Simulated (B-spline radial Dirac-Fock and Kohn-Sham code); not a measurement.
**How the levels of lawrencium move as electrons are removed**

These are calculated numbers from an atomic code on a B-spline grid; the model is Dirac-Fock energy differences between relaxed states, corrected for Breit and QED terms. Each ion is free and in its tabulated ground configuration. Correlation energy is missing from these numbers.

Reference: Lr⁵⁴⁺, [Kr] 4d10 4f3, with 1s 155710.6 eV, 2s 32833.8 eV, 2p3/2 25099.2 eV, 3p3/2 8537.9 eV, 4s 4622.8 eV, Kα1 (K-L3) 130611.4 eV, Kβ1 (K-M3) 147172.7 eV, Lℓ (L3-M1) 14477.1 eV. Shifts from it, in eV (a dash: the subshell is empty, belongs to an open shell averaged over j, or its hole state is left out as unreliable):

| ion | configuration | 1s | 2s | 2p3/2 | 3p3/2 | 4s | Kα1 | Kβ1 | Lℓ |
| --- | --- | --- | --- | --- | --- | --- | --- | --- | --- |
| Lr⁵⁵⁺ | [Kr] 4d10 4f2 | +106.8 | +109.0 | +109.2 | +106.0 | +88.7 | -2.36 | +0.76 | +1.49 |
| Lr⁵⁶⁺ | [Kr] 4d10 4f1 | +215.0 | +219.6 | +219.8 | +213.3 | +178.3 | -4.75 | +1.70 | +3.14 |
| Lr⁵⁷⁺ | [Kr] 4d10 | +324.6 | +331.5 | +331.8 | +321.8 | +268.6 | -7.19 | +2.82 | +4.95 |
| Lr⁵⁸⁺ | [Kr] 4d9 | +443.8 | +448.8 | +448.8 | +425.7 | +353.9 | -4.99 | +18.06 | +16.21 |
| Lr⁵⁹⁺ | [Kr] 4d8 | ? | ? | ? | ? | ? | ? | ? | ? |
| Lr⁶⁰⁺ | [Kr] 4d7 | +685.7 | +687.0 | +686.1 | +636.1 | +526.0 | -0.35 | +49.65 | +39.51 |
| Lr⁶¹⁺ | [Kr] 4d6 | +808.6 | +807.8 | +806.5 | +742.6 | +613.0 | +2.10 | +66.01 | +51.56 |

Q: Give the missing shifts for Lr⁵⁹⁺.

A: 1s +564.1, 2s +567.3, 2p3/2 +566.9, 3p3/2 +530.5, 4s +439.7, Kα1 -2.71, Kβ1 +33.67, Lℓ +27.73 (eV).

Over this range K (1s) moves by +808.6 eV and Kα1 by +2.1 eV: a line is a difference of two levels that shift in the same direction.
